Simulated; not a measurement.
Stepwise reaction of `[CH3][Nb]([CH3])([CH3])=[O]` with water, as a gas-phase model of exchange steps in deposition or etching. ΔE in kJ/mol.

Gas-phase electronic energies from the program, PBE0-D4/def2-TZVP geometries. CBS: MP2 limit from def2 TZ/QZ plus the TZ coupled-cluster correction, frozen cores. This one scheme is used for every species. Functionals use def2-TZVPP. B3LYP here is the variant with VWN-RPA as its local correlation; programs differ in this. def2 core potentials past Kr. For Nb outer-core shells are correlated without core-valence functions, which leaves a few kJ/mol of doubt a bond. One conformer a species, not always the lowest.

```
step                                                                  reaction  PBE-D4  B3LYP-D4  ωB97M-V  CCSD(T)/CBS
   1  `[CH3][Nb]([CH3])([CH3])=[O]` + H₂O → `[CH3][Nb]([CH3])(=[O])[OH]` + CH₄  -150.3    -158.7   -156.5       -149.1
   3      `[CH3][Nb](=[O])([OH])[OH]` + H₂O → `[O]=[Nb]([OH])([OH])[OH]` + CH₄  -147.2    -153.1   -149.0       -141.2
```

(1) Give the row of step 2, `[CH3][Nb]([CH3])(=[O])[OH]` + H₂O → `[CH3][Nb](=[O])([OH])[OH]` + CH₄. (An estimate is asked.)

(2) By hand: ΔE of the 3 steps together at CCSD(T)/CBS.

## Answers

(1) The calculation gave: 
```tsv
step	reaction	PBE-D4	B3LYP-D4	ωB97M-V	CCSD(T)/CBS
2	`[CH3][Nb]([CH3])(=[O])[OH]` + H₂O → `[CH3][Nb](=[O])([OH])[OH]` + CH₄	-180.4	-186.4	-181.8	-175.0
```

(2) (-149.1) + (-175.0) + (-141.2) = -465.3 kJ/mol, or -155.1 kJ/mol a step.

In ΔE step 2 is the lowest and step 3 the highest. All are downhill at CCSD(T)/CBS. PBE-D4 differs from CCSD(T)/CBS by -6.0 to -1.2 kJ/mol a step. Only this route is followed, and other bonds may react first. Isolated molecules leave out the surface, adducts and barriers. Largest T1 diagnostic: 0.022.

Wall-clock times of runs on species here (3 to 14 atoms): PBE-D4/def2-TZVPP single point (6 runs), 0.25 to 4.1 s each; B3LYP-D4/def2-TZVPP single point (6 runs), 0.25 to 8 s each; PBE0-D4/def2-TZVP relaxation (6 runs), 0.8 s to 2 min each; CCSD(T)/def2-TZVPP single point (6 runs), 0.3 s to 29 min each. They ran on 2 to 8 threads of various AMD EPYC and Arm Neoverse processors (where recorded). Some hosts were shared with other jobs. The program was a development build.
